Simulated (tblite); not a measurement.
Compound: C₅H₁₀F₂O₂Si.
SMILES with atom numbers: `[CH3:1][CH2:2][C@:3]1([CH:4]([F:5])[F:6])[CH2:7][O:8][SiH2:9][O:10]1` (hydrogens: H11, H12, H13 on C1; H14, H15 on C2; H16 on C4; H17, H18 on C7; H19, H20 on Si9)

Cartesian coordinates in Å at the GFN2-xTB level; atoms count from 1:
```xyz
20
C5H10F2O2Si angstrom
C      1.9886    1.0780   -0.4008
C      1.0504   -0.0622   -0.7807
C     -0.1050   -0.2526    0.2139
C      0.4249   -0.6717    1.5906
F      1.2016   -1.7787    1.4941
F     -0.5844   -0.9978    2.4293
C     -1.1248   -1.2859   -0.3326
O     -2.1588   -0.5780   -0.9463
Si    -2.2064    0.9834   -0.4558
O     -0.7964    0.9508    0.3903
H      2.6424    1.3111   -1.2371
H      1.4126    1.9653   -0.1504
H      2.6096    0.8087    0.4495
H      0.5914    0.1546   -1.7478
H      1.6049   -0.9988   -0.8599
H      1.0082    0.1261    2.0698
H     -1.5360   -1.8883    0.4831
H     -0.6607   -1.9478   -1.0672
H     -2.0989    1.8257   -1.6353
H     -3.2682    1.2686    0.4905
```

Computed with GFN2-xTB (tblite): harmonic, unscaled wavenumbers at the GFN2-xTB geometry, gas phase. The method is semi-empirical: single wavenumbers can be off by several per cent or more. Modes of hydrogen on silicon can be 10 to 20 % off. One conformer, not necessarily the lowest.

Harmonic wavenumbers (cm⁻¹): 48.6, 54.4, 100.4, 125.7, 183.2, 203.7, 232.2, 265.2, 328.6, 351.3, 416.2, 477.9, 498.7, 509.7, 583.2, 618.8, 643.7, 695.8, 781.5, 802.5, 816.4, 828.0, 870.8, 938.7, 1016.2, 1028.3, 1048.1, 1073.9, 1096.3, 1114.8, 1125.2, 1155.4, 1183.6, 1227.4, 1248.6, 1266.5, 1284.3, 1322.9, 1335.7, 1409.5, 1466.5, 1480.3, 1495.1, 1503.7, 2342.2, 2380.9, 2930.1, 2942.6, 2969.7, 2979.8, 2990.8, 3042.7, 3048.0, 3049.7.

A = 1566, B = 985.4, C = 786.4 MHz; mass 168.042 u (most abundant isotopes); point group C1, symmetry number 1.

Question: What is the zero-point energy?

Answer: ½Σν̃ = 32467 cm⁻¹ = 92.83 kcal/mol.

Question: Entropy at 500 K, 1 bar (ideal gas, RRHO, classical rotation)?

Answer: Translation 43.86, rotation 31.50, vibration 55.87: S = 131.2 cal/(mol K).

Question: And Cp and H(500 K) − H(0)?

Answer: Cp = 63.26 cal/(mol K), of which vibrations give 55.31 (their classical limit is 54 R = 107.3); H(500 K) − H(0) = 18.37 kcal/mol without the zero-point energy, 14.39 from vibrations.

Question: Which modes carry the vibrational entropy at 500 K?

Answer: 48.6 cm⁻¹: 5.90; 54.4 cm⁻¹: 5.67; 100.4 cm⁻¹: 4.46; 125.7 cm⁻¹: 4.02; 183.2 cm⁻¹: 3.28; 203.7 cm⁻¹: 3.08 cal/(mol K); the other 48 give 29.46 together.

Question: How do the functions run with temperature in this model?

Answer: 
```json
{"T (K)": "100", "S (cal/(mol K))": "72.1", "Cp (cal/(mol K))": "19.9", "H − H(0) (kcal/mol)": "1.36", "G − H(0) (kcal/mol)": "-5.85", "ln q(vib)": "1.95"}
{"T (K)": "200", "S (cal/(mol K))": "89.4", "Cp (cal/(mol K))": "31.2", "H − H(0) (kcal/mol)": "3.91", "G − H(0) (kcal/mol)": "-13.96", "ln q(vib)": "4.86"}
{"T (K)": "300", "S (cal/(mol K))": "104.2", "Cp (cal/(mol K))": "43.0", "H − H(0) (kcal/mol)": "7.62", "G − H(0) (kcal/mol)": "-23.65", "ln q(vib)": "7.78"}
{"T (K)": "800", "S (cal/(mol K))": "165.4", "Cp (cal/(mol K))": "81.9", "H − H(0) (kcal/mol)": "40.41", "G − H(0) (kcal/mol)": "-91.93", "ln q(vib)": "22.02"}
{"T (K)": "1000", "S (cal/(mol K))": "184.6", "Cp (cal/(mol K))": "89.6", "H − H(0) (kcal/mol)": "57.61", "G − H(0) (kcal/mol)": "-126.97", "ln q(vib)": "27.20"}
```

q(vib) and H(0) count from the zero-point level.

Question: What must be added to the electronic energy to get the Gibbs energy at 500 K and 1 bar?

Answer: ZPE + [H(500 K) − H(0)] − T·S = 92.83 + 18.37 − 65.61 = 45.59 kcal/mol.

Question: Blend soft modes into free rotors: weight 1/[1 + (100 cm⁻¹/ν̃)⁴] for the oscillator and the rest for a rotor with moment μB/(μ + B), μ = h/(8π²ν), B = 10⁻⁴⁴ kg m². What vibrational entropy results?

Answer: 51.72 cal/(mol K) in place of 55.87, which changes −T·S at 500 K by +2.07 kcal/mol.

Hindered rotation and anharmonicity are outside this model. Other conformers, if any are populated, would add a mixing term that is left out. The structure is chiral; the term R ln 2 for an equal mix with its mirror image is left out.

The run took 2.7 s wall on one thread, Intel Xeon at 2.50 GHz (x86_64) (shared host). This covers the Hessian and the dipole derivatives.
